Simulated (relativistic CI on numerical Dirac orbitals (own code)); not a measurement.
**Ions with 14 electrons, W LXI to Pa LXXVIII**

Computed by Dirac-Coulomb-Breit CI, KLI orbitals optimised for each configuration, model QED (radiative potential, 1s self-energy scaled to tabulated hydrogen-like ionisation energies), unscaled Slater integrals (own radial code, finite nucleus).

Configurations in the expansion (outside the closed core [Ne]): 3s²3p², 3s3p³, 3s²3p3d, 3p⁴, 3s²3d², 3s3p²3d, 3p²3d². Levels of other configurations are missing.

Energies above each ion's lowest level, in eV. Levels are followed by their leading LS label, which can pass from one level to another where the coupling changes.

```
       Ion  3s²3p² ³P0  3s²3p² ³P1  3s²3p² ¹D2  3s3p³ ³P°2  3s²3p3d ³F°2
     W LXI           0      347.75      357.29      519.28        571.64
   Re LXII           0      371.43       381.1      546.72        599.02
  Os LXIII           0       396.4       406.2       575.5         627.7
   Ir LXIV           ?           ?           ?           ?             ?
    Pt LXV           0      450.47      460.53      637.37        689.22
   Au LXVI           0      479.69      489.89      670.58        722.19
  Hg LXVII           0      510.47      520.79      705.38        756.72
 Tl LXVIII           0      542.87      553.31      741.86        792.89
   Pb LXIX           0      576.96      587.52      780.09        830.76
    Bi LXX           0      612.83      623.51      820.16        870.42
  At LXXII           0      690.22      701.14      906.13        955.43
 Rn LXXIII           0       731.9      742.93      952.04        1000.9
  Fr LXXIV           0      775.73      786.87      1000.3        1048.6
   Ra LXXV           0      821.78      833.03      1050.8        1098.5
  Ac LXXVI           0      870.18      881.54      1103.8        1150.8
 Th LXXVII           0      920.99      932.45        1159        1205.5
Pa LXXVIII           0      974.39      985.96      1217.2        1262.8
```

(1) Fill in the row of Ir LXIV.

The lowest level keeps the configuration 3s²3p² and J = 0 throughout.

Between Z = 88 and 91 the energy of 3s²3p² ³P1 follows a local power law Z^5.1. For orientation: electrostatic splittings inside a shell grow about linearly with the screened charge, excitations that change n as its square, and fine structure as its fourth power; written in Z itself the exponents are larger, since the screened charge grows faster in proportion.

## Answers

(1) 3s²3p² ³P0 0, 3s²3p² ³P1 422.72, 3s²3p² ¹D2 432.66, 3s3p³ ³P°2 605.71, 3s²3p3d ³F°2 657.75 (eV).

Cost: 17 timed runs behind this took 0.15 to 0.19 s of wall time each (median 0.15 s), on one thread (processor not recorded).
